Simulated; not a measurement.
Reactions of `O[SiH2]C(O)(F)F`.

Isolated molecules relaxed with PBE0-D4/def2-TZVP; ΔE leaves out vibrations. CBS: MP2 limit from def2 TZ/QZ plus the TZ coupled-cluster correction, frozen cores. This one scheme is used for every species. DFT in def2-TZVPP. For Ga, Ge outer-core shells are correlated without core-valence functions, which leaves a few kJ/mol of doubt a bond. Scalar relativity is left out up to krypton. One conformer a species, not always the lowest.

```csv
reaction,PBE0-D4 (kJ/mol),r2SCAN-D4 (kJ/mol),CCSD/CBS(def2) (kJ/mol)
`O[SiH2]C(O)(F)F` + `[AlH2][NH][AlH2]` → `O[SiH2][NH][AlH2]` + `O[C](F)(F)[AlH2]`,29,33,28
`O[SiH2]C(O)(F)F` + `[OH][GeH3]` → `O[SiH2][O][GeH3]` + `OC(F)F`,-150,-152,-160
`O[SiH2]C(O)(F)F` + `[SiH3]O[SiH2][SiH3]` → `OC(F)(F)[SiH3]` + `O[SiH2][SiH2]O[SiH3]`,16,17,17
`O[SiH2]C(O)(F)F` + `[NH2][GaH2]` → `[NH2][GaH][SiH2]O` + `OC(F)F`,-41,-32,-36
`O[SiH2]C(O)(F)F` + `[AlH3]` → `O[C](F)(F)[AlH2]` + `O[SiH3]`,2,3,1
`O[SiH2]C(O)(F)F` + `COCOC` → `COC[SiH2]O` + `COC(O)(F)F`,-32,-33,-29
`O[SiH2]C(O)(F)F` + `OC(O)F` → `O[SiH2]OC(O)F` + `OC(F)F`,-135,-140,-144
`O[SiH2]C(O)(F)F` + `CO[SiH2]S` → `O[SiH2]O[SiH2]S` + `CC(O)(F)F`,-241,-247,-253
`O[SiH2]C(O)(F)F` + H₂ → `OC(F)F` + `O[SiH3]`,-46,-39,-50
`O[SiH2]C(O)(F)F` + `C=C[SiH](O)O` → `C=C[SiH](O)O[SiH2]O` + `OC(F)F`,-152,-154,-160
```

Give the CCSD(T)/CBS values in the same order. (Best estimate.)

The program gave: 29, -157, 16, -35, 1, -29, -142, -251, -44, -158 kJ/mol.

Largest T1 diagnostic: 0.014, for `[NH2][GaH2]`.

Wall-clock times of runs on species here (2 to 15 atoms): PBE0-D4/def2-TZVPP single point (25 runs), 0.05 to 6.5 s each on 2 to 4 threads, plus one NVIDIA H100 GPU for one of the runs; PBE0-D4/def2-TZVP vibrational analysis (21 runs), 0.15 s to 5.7 min each on 2 to 4 threads, plus one NVIDIA H100 GPU for one of the runs. They ran on various AMD EPYC, Arm Neoverse and Intel Xeon processors (where recorded). Some hosts and some GPUs were shared with other jobs. The program was a development build.
